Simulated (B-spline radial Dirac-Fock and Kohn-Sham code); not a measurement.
# Form factor and incoherent scattering function of Po⁶⁹⁺

System: polonium as Po⁶⁹⁺, 1s2 2s2 2p6 3s2 3p3.

Model: relativistic Hartree-Fock (Dirac-Fock) wave functions, averaged over the configuration. Program: a radial finite-basis atomic code. f₀ is the Fourier transform of the spherical electron density, S the Waller-Hartree incoherent function, and s = sin θ/λ.

```csv
s (Å⁻¹),f₀,S
0,15.000,0.000
0.05,14.997,0.004
0.1,14.987,0.016
0.15,14.971,0.036
0.2,14.948,0.065
0.25,14.920,0.101
0.3,14.884,0.145
0.35,14.843,0.196
0.4,14.796,0.255
0.45,14.742,0.321
0.5,14.683,0.394
0.6,14.547,0.559
0.7,14.390,0.749
0.8,14.212,0.960
0.9,14.016,1.191
1,13.803,1.437
1.1,13.574,1.697
1.2,13.331,1.966
1.4,12.814,2.526
1.6,12.264,3.094
1.8,11.699,3.656
2,11.129,4.196
2.5,9.763,5.411
3,8.570,6.412
3.5,7.593,7.235
4,6.816,7.934
5,5.674,9.112
6,4.795,10.104
```

f₀ starts at the number of electrons, 15, and has fallen to half at s ≈ 3.56 Å⁻¹. The sum of ⟨r²⟩ over the electrons is 0.1754 bohr².

Values without a named source are computed, but for edge energies of neutral atoms, which are taken from tables.
